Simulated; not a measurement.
The numbers below are computed, except where a source is named.
U2+, configuration [Rn] 5f4. Level of theory: Dirac Kohn-Sham, LDA (Slater exchange, Perdew-Wang correlation), spin-unpolarised, spherical densities, finite nucleus; open shells are shared between the two j in proportion to 2j + 1; Fermi nuclear charge, rms radius 5.8571 fm (a radial shooting solver on a logarithmic mesh with Libxc functionals). Some entries of the table are withheld. Estimate them.

| orbital | occ. | eigenvalue (eV) | <r> (bohr) | <r^2> (bohr^2) |
|---|---|---|---|---|
| 1s1/2 | 2 | -115569.9 | 0.01367 | 0.0002625 |
| 2s1/2 | 2 | -21595.11 | 0.05659 | (1) |
| 2p1/2 | 2 | -20852.88 | 0.04578 | 0.002658 |
| 2p3/2 | 4 | -17030.11 | 0.05600 | 0.003823 |
| 3s1/2 | 2 | -5457.406 | 0.1473 | 0.02500 |
| 3p1/2 | 2 | (2) | (3) | (4) |
| 3p3/2 | 4 | (5) | (6) | (7) |
| 3d3/2 | 4 | -3677.910 | 0.1351 | 0.02142 |
| 3d5/2 | 6 | -3499.020 | 0.1405 | 0.02305 |
| 4s1/2 | 2 | -1395.847 | 0.3204 | 0.1160 |
| 4p1/2 | 2 | -1240.012 | 0.3184 | 0.1156 |
| 4p3/2 | 4 | -1010.202 | 0.3551 | 0.1433 |
| 4d3/2 | 4 | -758.9575 | 0.3518 | 0.1427 |
| 4d5/2 | 6 | -716.6621 | 0.3628 | 0.1515 |
| 4f5/2 | 6 | -386.1521 | 0.3521 | 0.1453 |
| 4f7/2 | 8 | -375.1337 | 0.3576 | 0.1497 |
| 5s1/2 | 2 | -317.1380 | 0.6680 | 0.4991 |
| 5p1/2 | 2 | -256.3621 | 0.6947 | 0.5423 |
| 5p3/2 | 4 | -201.7450 | 0.7749 | 0.6743 |
| 5d3/2 | 4 | -112.3699 | 0.8705 | 0.8615 |
| 5d5/2 | 6 | -104.3142 | 0.8994 | 0.9198 |
| 6s1/2 | 2 | (8) | 1.487 | 2.473 |
| 6p1/2 | 2 | -40.7505 | 1.668 | 3.128 |
| 6p3/2 | 4 | -32.1279 | 1.910 | 4.100 |
| 5f5/2 | 1.71429 | -13.9263 | 1.519 | 2.892 |
| 5f7/2 | 2.28571 | -13.1501 | 1.571 | 3.109 |

Answer. 
(1) 2s1/2 <r^2> (bohr^2): 0.003865
(2) 3p1/2 eigenvalue (eV): -5113.757
(3) 3p1/2 <r> (bohr): 0.1383
(4) 3p1/2 <r^2> (bohr^2): 0.02243
(5) 3p3/2 eigenvalue (eV): -4233.169
(6) 3p3/2 <r> (bohr): 0.1567
(7) 3p3/2 <r^2> (bohr^2): 0.02855
(8) 6s1/2 eigenvalue (eV): -58.0488

Run time: the calculation behind this needed 0.22 s of wall time on one thread (processor not recorded).
